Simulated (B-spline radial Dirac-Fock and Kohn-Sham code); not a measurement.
# X-ray scattering factor of Cf⁵²⁺

System: Cf⁵²⁺, configuration [Kr] 4d10.

Input file task.json (cfg lists n, l and occupation; rrms is the nuclear radius in fm):

```json
{"items": [{
  "Z": 98,
  "q": 52,
  "cfg": [[1, 0, 2], [2, 0, 2], [2, 1, 6], [3, 0, 2], [3, 1, 6], [3, 2, 10], [4, 0, 2], [4, 1, 6], [4, 2, 10]],
  "A": 251,
  "rrms": 5.8435,
  "do": ["scatter"],
  "s": [0.0, 0.05, 0.1, 0.15, 0.2, 0.25, 0.3, 0.35, 0.4, 0.45, 0.5, 0.6, 0.7, 0.8, 0.9, 1.0, 1.1, 1.2, 1.4, 1.6, 1.8, 2.0, 2.5, 3.0, 3.5, 4.0, 5.0, 6.0],
  "pz": [0, 0.1, 0.14, 0.19, 0.26, 0.35, 0.48, 0.66, 0.91, 1.2, 1.7, 2.3, 3.2, 4.4, 6.0, 8.3, 11.0, 16.0, 21.0, 29.0, 40.0],
  "hv_scatter": [5000, 8047.8, 10000, 17479.3, 20000, 50000, 100000, 200000]
}]}
```

Command: `python xray_run.py task.json out`

Model: Dirac-Fock densities. Program: a B-spline atomic structure program. f₀ is the Fourier transform of the spherical electron density, S the Waller-Hartree incoherent function, and s = sin θ/λ.

```csv
s (Å⁻¹),f₀,S
0,46.000,0.000
0.05,45.962,0.031
0.1,45.847,0.125
0.15,45.657,0.280
0.2,45.393,0.494
0.25,45.057,0.764
0.3,44.651,1.088
0.35,44.180,1.461
0.4,43.645,1.878
0.45,43.052,2.336
0.5,42.404,2.830
0.6,40.963,3.904
0.7,39.361,5.061
0.8,37.641,6.267
0.9,35.845,7.491
1,34.012,8.712
1.1,32.179,9.912
1.2,30.382,11.083
1.4,26.996,13.321
1.6,24.012,15.425
1.8,21.501,17.410
2,19.455,19.284
2.5,15.956,23.428
3,13.726,26.702
3.5,11.874,29.212
4,10.137,31.203
5,7.313,34.289
6,5.673,36.628
```

f₀ starts at the number of electrons, 46, and has fallen to half at s ≈ 1.68 Å⁻¹. The sum of ⟨r²⟩ over the electrons is 2.081 bohr².

Values without a named source are computed, but for edge energies of neutral atoms, which are taken from tables.
